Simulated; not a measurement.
A barrier at the coupled-cluster level

Start structure (Si3H7F, singlet), relaxed at PBE0-D4/def2-TZVP:

```
11
angstrom
Si -0.9051 -0.0926 -0.3972
Si 0.6746 1.5541 -0.9113
F 0.1080 2.5675 -2.0212
H 1.0153 2.3513 0.2962
H 1.9169 0.9417 -1.4512
H -2.1479 0.5427 0.1224
H -1.2415 -0.8730 -1.6202
Si -0.0069 -1.5171 1.2289
H -0.9819 -2.5779 1.5964
H 0.3383 -0.7374 2.4477
H 1.2302 -2.1591 0.7094
```

The step: Si₃H₇F ([F][SiH2][SiH2][SiH3]) → Si₂H₅F ([F][SiH2][SiH3]) + SiH₂ (still joined by a long Si–F bond); bonds formed: Si1–F3; bonds broken: Si1–Si2; bonds weakened to dative contacts: Si2–F3. Basis: def2-TZVPP and def2-QZVPP; cores frozen in the correlated methods. Extrapolation: Hartree–Fock as exp(−7.88 √X), correlation as X^−2.97. Energies below are by CCSD(T) at an estimated basis limit (MP2 extrapolated from triple and quadruple zeta, plus CCSD(T) − MP2 in triple zeta).

(1) What are the electronic barrier and the energy of the step, from the start structure to the end structure? (An estimate is asked for; the value comes from the calculation.)

T1 diagnostic: at most 0.015.

Results:

(1) By the calculation: Barrier 226.4 kJ/mol; step energy 214.4 kJ/mol (uphill); reverse barrier, their difference, 12.0 kJ/mol. Barrier and step energy count from the start structure, the reverse barrier from the end structure.

The saddle point: One imaginary mode of 204i cm⁻¹.
```json
{"pair": "Si1–F3", "start (Å)": "3.28", "saddle (Å)": "1.81", "end (Å)": "1.69"}
{"pair": "Si1–Si2", "start (Å)": "2.34", "saddle (Å)": "2.55", "end (Å)": "2.89"}
{"pair": "Si2–F3", "start (Å)": "1.61", "saddle (Å)": "1.88", "end (Å)": "2.05"}
```

Zero-point energy (harmonic, PBE0-D4): ZPE is 161.7 kJ/mol at the start and 157.5 kJ/mol at the saddle, so the barrier goes from 226.4 to 222.1 kJ/mol.

Losses and insertions of silylenes and their heavier kin drive the gas-phase chemistry of silicon and germanium vapour deposition.

Labels in which every atom is bracketed show which atoms are joined, not bond orders.

For scale, one of the runs: CCSD(T)/def2-TZVPP, 255 basis functions, launched by `dft run in.yaml --threads 4 --pin off --events-out ev --progress --plain --max-ram 9574MiB`. Hardware: 4 CPU threads of an Arm Neoverse V2, shared host. Wall time 98 s; peak host memory 5.1 GiB.
